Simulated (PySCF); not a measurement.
**Es(54+): ionisation energy**

Es(54+) [Kr] 4d9 [4d3/2^4 4d5/2^5, M_J = 5/2] → Es(55+) [Kr] 4d8 [4d3/2^4 4d5/2^4, M_J = 4], as a difference of total energies. Computed with PySCF 2.14 in an even-tempered Gaussian basis (16 s from 8.6 bohr⁻², ratio 2.8; 14 p from 11 bohr⁻², ratio 2.8; 9 d from 11 bohr⁻², ratio 2.8; 3 f from 48 bohr⁻², ratio 3), with the two-component X2C-1e Hamiltonian. Correlated levels: [Ar] 3d10 frozen; the 88 highest virtual spinors dropped. "Screened" scales the spin-orbit matrix elements by Boettger's factors to mimic the two-electron term; Breit and QED terms are absent.

```
                    method  ionisation energy (eV)
           GHF (spin-free)                  3402.2
          GMP2 (spin-free)                  3402.7
 GHF (screened spin-orbit)                  3368.6
GMP2 (screened spin-orbit)                  3369.1
```

Breit and QED terms and the two-electron picture change are absent.

The spin-free rows relax to the high-spin LS determinant and lack the spin-orbit shift.

The labels give the starting determinants; with spin-orbit coupling the two ends relaxed to ⟨J²⟩ = 8.75, ⟨L²⟩ = 6.34, ⟨S²⟩ = 1.09 and ⟨J²⟩ = 20.00, ⟨L²⟩ = 13.64, ⟨S²⟩ = 2.01.

For comparison: 3370 ± 5 eV (theoretical estimate listed by NIST; NIST Atomic Spectra Database, ionization energies).
